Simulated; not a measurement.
The numbers below are computed, except where a source is named.
Species: Lr I. Configuration: [Rn] 5f14 6d0.75 7s1.25 7p1 (fractional occupations, a model configuration).

Level of theory: scalar-relativistic Kohn-Sham, LDA (Slater exchange, Perdew-Wang correlation), spin-unpolarised, spherical densities, finite nucleus; Fermi nuclear charge, rms radius 5.95 fm (estimated from 0.836 A^(1/3) + 0.57 fm) (a radial shooting solver on a logarithmic mesh with Libxc functionals).

Energy parts (eV):
| part | energy |
|---|---|
| total | -1019721.58 |
| kinetic | 1267058.84 |
| electron-nucleus | -2644484.88 |
| Hartree | 373061.17 |
| exchange-correlation | -15356.71 |

Orbitals (lengths in bohr, moments of r in powers of bohr; <r^-3> diverges for s and p1/2; r(90%) holds 90 % of the orbital's charge):
orbital	occ.	eigenvalue (eV)	<r^-3>	<1/r>	r(90%)	<r>
1s	2	-153639.7	-	152.9	0.0215	0.01143
2s	2	-30065.15	-	36.12	0.0754	0.04793
2p	6	-23827.16	78050	27.98	0.0761	0.04634
3s	2	-7855.450	-	13.13	0.183	0.1242
3p	6	-6166.606	19810	10.89	0.196	0.1312
3d	10	-4949.693	1955	9.951	0.186	0.1202
4s	2	-2127.601	-	5.760	0.380	0.2660
4p	6	-1578.650	5524	4.886	0.421	0.2919
4d	10	-1115.175	507.5	4.400	0.444	0.3014
4f	14	-655.2497	117.9	4.059	0.443	0.2898
5s	2	-499.6974	-	2.691	0.753	0.5349
5p	6	-321.2789	1473	2.263	0.866	0.6101
5d	10	-159.9937	114.4	1.905	1.02	0.7018
5f	14	-13.8440	14.76	1.346	1.58	0.9922
6s	2	-72.8636	-	1.138	1.67	1.173
6p	6	-32.0134	217.9	0.8591	2.19	1.507
6d	0.75	-2.9102	5.004	0.4486	4.78	2.931
7s	1.25	-6.5712	-	0.3752	4.92	3.339
7p	1	-1.9547	12.20	0.2348	7.95	5.276

The highest occupied level is 7p at -1.955 eV. The electron density at the nucleus is 1.773e+07 e/bohr^3 (large components only).

Time and hardware: the run behind this took 0.22 s of wall time on one thread (processor not recorded).
